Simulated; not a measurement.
`C#[C][Zr]([F])([Cl])[Cl]` + HCl → `C#[C][Zr]([Cl])([Cl])[Cl]` + H–F at 298.15 K and 1 bar (ligand exchange at a Zr–F bond).

Program: an electronic-structure code. Geometries: PBE0-D4/def2-TZVP. ΔE: electronic, gas phase. CCSD(T)/CBS adds triple-zeta CCSD(T) − MP2 to the extrapolated MP2 energy (def2 sets, frozen cores). This one scheme is used for every species. def2 core potentials past Kr. For Zr outer-core shells are correlated without core-valence functions, which leaves a few kJ/mol of doubt a bond.

```
                    species  CCSD(T)/CBS energy (Eh)  H − E (kJ/mol)  S (J/(mol·K))
 `C#[C][Zr]([F])([Cl])[Cl]`              -1143.22758            84.9          403.9
                        HCl               -460.38127            26.6          186.8
`C#[C][Zr]([Cl])([Cl])[Cl]`              -1503.20894            83.6          406.8
                        H–F               -100.39570            33.5          173.6
```

H − E and S are ideal-gas, rigid-rotor, harmonic terms from PBE0-D4/def2-TZVP. 1 Eh = 2625.50 kJ/mol, R = 8.31446 J/(mol·K).

**Question.** By hand: ΔE, ΔH, ΔS and ΔG.

**Answer.** ΔE = (-1503.20894) + (-100.39570) − (-1143.22758) − (-460.38127) = 0.00421 Eh = 11.1 kJ/mol. Δ(H − E) = 83.6 + 33.5 − 84.9 − 26.6 = 5.6, so ΔH = 16.7 kJ/mol. ΔS = 406.8 + 173.6 − 403.9 − 186.8 = -10.3 J/(mol·K). ΔG = 16.7 − 298.15 × (-10.3)/1000 = 19.8 kJ/mol.

**Question.** By hand: the equilibrium constant, and the temperature at which ΔG would vanish if ΔH and ΔS stayed fixed.

**Answer.** log₁₀ K = −ΔG/(RT ln 10) = -3.5. ΔH and −TΔS have one sign here, so there is no such temperature.

The number of gas molecules stays the same, so ΔS is small and ΔH decides. A doubt of 5 kJ/mol in ΔE shifts log₁₀ K by 0.9 here. These are equilibria of isolated gas molecules and say nothing of rates. Largest T1 diagnostic: 0.016 (customary marks: 0.02 for closed shells, 0.045 for open ones).

Wall-clock times of runs on species here (2 to 7 atoms): PBE0-D4/def2-TZVP relaxation (4 runs), 0.65 to 44 s each; PBE0-D4/def2-TZVP vibrational analysis (4 runs), 1.2 s to 2.9 min each. They ran on 2 to 4 threads of Arm Neoverse V1 (where recorded). Some hosts were shared, so the times are rough. The program was a development build.
